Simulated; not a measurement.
Reactions of C4H6BCl, SMILES `C#CB(C)CCl`.

Program: an electronic-structure code. Geometries: PBE0-D4/def2-TZVP. ΔE: electronic, gas phase. CCSD(T)/CBS is the MP2 limit (def2-TZVPP, def2-QZVPP) plus CCSD(T) − MP2 in def2-TZVPP, frozen cores. This one scheme is used for every species. DFT in def2-TZVPP. B3LYP here is the variant with VWN-RPA as its local correlation; programs differ in this. One conformer a species, not always the lowest. Close contacts that the SMILES don't draw, and that count in the energies: Cl···B 2.32 Å in `CB([SiH3])CCl`.

```
                                           reaction  B3LYP-D4 (kcal/mol)  CCSD(T)/CBS(def2) (kcal/mol)
                     `C#CB(C)CCl` → `B/C=C(\Cl)C=C`                  5.4                           8.6
            `C#CB(C)CCl` + CH₄ → `C#CB(C)C` + `CCl`                  1.3                           1.0
        `C#CB(C)CCl` + CH₄ → `CB(C)CCl` + acetylene                 14.4                          12.6
        `C#CB(C)CCl` + H–F → `CB(F)CCl` + acetylene                -22.3                         -21.2
`C#CB(C)CCl` + `COC(F)F` → `C#CB(C)F` + `COC(F)CCl`                -34.5                         -35.8
  `C#CB(C)CCl` + SiH₄ → `CB([SiH3])CCl` + acetylene                 18.7                          16.8
```

Largest T1 diagnostic: 0.013, for `C#CB(C)F`.

Wall times of runs on species here (2 to 13 atoms): PBE0-D4/def2-TZVPP single point (14 runs), 0.15 to 7 s each on 2 to 4 threads; CCSD(T)/def2-TZVPP single point (14 runs), 0.25 s to 6.4 min each on 2 to 4 threads, plus one NVIDIA H100 GPU for one of the runs. They ran on various AMD EPYC, Arm Neoverse and Intel Xeon processors (where recorded). Some hosts and some GPUs were shared, and the program was a development build.
